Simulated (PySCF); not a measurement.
An unknown is described by computed data only.

Elements present: C, Ge, H and Si. Monoisotopic mass: 171.9764 u.

- Rotational structure: rotational constants A, B, C: 3.244, 0.478, 0.450 GHz [PBE0-D3(BJ)/def2-SVP]
- Triplet: lowest triplet excitation (Tamm–Dancoff): 4.27 eV [TDA B3LYP/def2-SVPD]
- Valence photoelectron: vertical ionisation energy: 9.39 eV [ΔSCF B3LYP/def2-SVPD]
- UV, strongest line: among the 10 lowest singlet transitions: S8 at 6.87 eV (181 nm, f = 0.283) [TDDFT B3LYP/def2-SVPD]
- 1H NMR: chemical shifts (computed TMS as zero) by class: 6.57 (1 H), 6.40 (1 H), 6.09 (1 H), 4.45 (2 H), 4.35 (2 H), 0.44 (3 H) ppm [GIAO CAM-B3LYP/pcSseg-1]
- NMR, other nuclei: isotropic shieldings of nuclei other than C and H, by class: 415 (1 Si), 1509 (1 Ge) ppm [GIAO CAM-B3LYP/pcSseg-1]
- Dipole: 1.30 D [B3LYP/def2-SVPD]
- 13C NMR: chemical shifts (computed TMS as zero) by class: 149.3 (1 C), 139.6 (1 C), 122.7 (1 C), 113.4 (1 C), -4.7 (1 C) ppm [GIAO CAM-B3LYP/pcSseg-1]

The electronic properties come from PySCF, for the isolated species, density fitting. Levels stand in brackets. The structure is a single PBE0-D3(BJ)/def2-SVP conformer in the gas phase; no vibrational or solvent corrections. The calculation is non-relativistic and has no spin–orbit coupling, an omission that weighs most on germanium. Each NMR value is the plain mean over a class of atoms that symmetry, rotation or inversion makes alike.

Question: Which formula fits the mass and the elements?

Answer: C5H10GeSi (calculated 171.9764). No other formula that holds each of these elements comes within 0.0003 u with a fitting electron parity and a possible valence count.

Question: Propose a structure and show how it fits.

Answer: Numbering: `[CH2:1]=[CH:2][SiH2:3][C:4]#[C:5][GeH2:6][CH3:7]`. 5 carbons fall into 5 classes; from least to most shielded: terminal =CH2 carbon [C1] (149.3 ppm), alkene CH carbon [C2] (139.6 ppm), alkyne carbon [C5] (122.7 ppm), alkyne carbon [C4] (113.4 ppm), sp3 carbon bound to germanium [C7] (-4.7 ppm). Hydrogen classes from least to most shielded: 1 H on a terminal =CH2 carbon, C1 (6.57 ppm), 1 H on a terminal =CH2 carbon, C1 (6.40 ppm), 1 H on an alkene CH carbon, C2 (6.09 ppm), 2 H on an SiH2 silicon, Si3 (4.45 ppm), 2 H on a germanium bonded to 2 C and 2 H, Ge6 (4.35 ppm), 3 H on an sp3 carbon bound to germanium, C7 (0.44 ppm). The other shieldings belong to: 415 ppm, SiH2 silicon [Si3]; 1509 ppm, germanium bonded to 2 C and 2 H [Ge6]. The first electron is taken from the HOMO, whose largest Löwdin shares are 0.28 on an alkyne carbon, 0.27 on an alkyne carbon, 0.09 on the SiH2 silicon and 0.07 on the terminal =CH2 carbon. The optimised geometry has point group C1 and is an asymmetric top. Structure: `[SiH2](C=C)C#[C][GeH2][CH3]`. Computed isomers that give other values at the same levels: `C#C[C@H]([GeH3])[SiH2]C=C` (13C chemical shifts (computed TMS as zero) by class: 148.8 (1 C), 144.4 (1 C), 86.9 (1 C), 73.6 (1 C), -3.1 (1 C) ppm); `C#C[Si@@H](C=C)[CH2][GeH3]` (13C chemical shifts (computed TMS as zero) by class: 146.9 (1 C), 145.3 (1 C), 106.0 (1 C), 89.2 (1 C), -13.0 (1 C) ppm); `C#C/C=[CH]\[GeH2][CH2][SiH3]` (13C chemical shifts (computed TMS as zero) by class: 156.0 (1 C), 138.3 (1 C), 94.3 (1 C), 84.5 (1 C), -13.8 (1 C) ppm). The assignments are read from this structure; whether some other isomer fits the data as well wasn't checked. NMR values of atoms bound to Ge lack the spin–orbit term that these neighbours bring.

The values belong to the conformer `[CH2:1]=[CH:2][SiH2:3][C:4]#[C:5][GeH2:6][CH3:7]`: C1–C2–Si3–C4 -1°.

Wall times with 17 atoms in the input: CAM-B3LYP/pcSseg-1 NMR shielding (4 runs), 41 to 78 s each; PBE0-D3(BJ)/def2-SVP geometry optimisation, 2 min; TDDFT B3LYP/def2-SVPD, 4.5 min. They ran on one thread of Arm Neoverse N1 or Arm Neoverse V1. This isn't a like-for-like benchmark. The hosts were shared, so the times are rough.
